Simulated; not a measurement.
Results of a calculation; reference values are marked as such.
These are the eigenvalues of the occupied orbitals of an atom or ion with whole-number occupations (eV). Code: a radial shooting solver on a logarithmic mesh with Libxc functionals. Model: non-relativistic Kohn-Sham, LB94 model potential, spin-polarised, spherical densities, point nucleus.

1s up: -110255.3
1s down: -110255.3
2s up: -19527.60
2s down: -19527.57
2p up: -18937.66
2p down: -18937.59
3s up: -5198.974
3s down: -5198.804
3p up: -4905.591
3p down: -4905.433
3d up: -4355.221
3d down: -4355.121
4s up: -1540.581
4s down: -1540.489
4p up: -1402.478
4p down: -1402.379
4d up: -1144.057
4d down: -1143.941
4f up: -784.9449
4f down: -784.7809
5s up: -533.1552
5s down: -532.8954
5p up: -477.1593
5p down: -476.9150
5d up: -377.3164
5d down: -377.1193
5f up: -255.0201
6s up: -251.3429
6s down: -251.0382
6p up: -229.2656

Which element is it, and in what charge state? The configuration may be excited. Open shells, if any, are filled with parallel spins first.

Answer. Z = 96, curium, charge +14: Cm14+ in [Hg] 5f1 6p1. The list shows which subshells hold electrons but not how many an open one holds; the 1s level, -4051.8 hartree, gives Z - s = 90.0 by -(Z - s)^2/2, which with screening narrows Z to a few neighbours, and the depths of the outer levels then fix element, charge and occupations together.

The run behind this took 0.33 s (wall time) on one thread (processor not recorded).
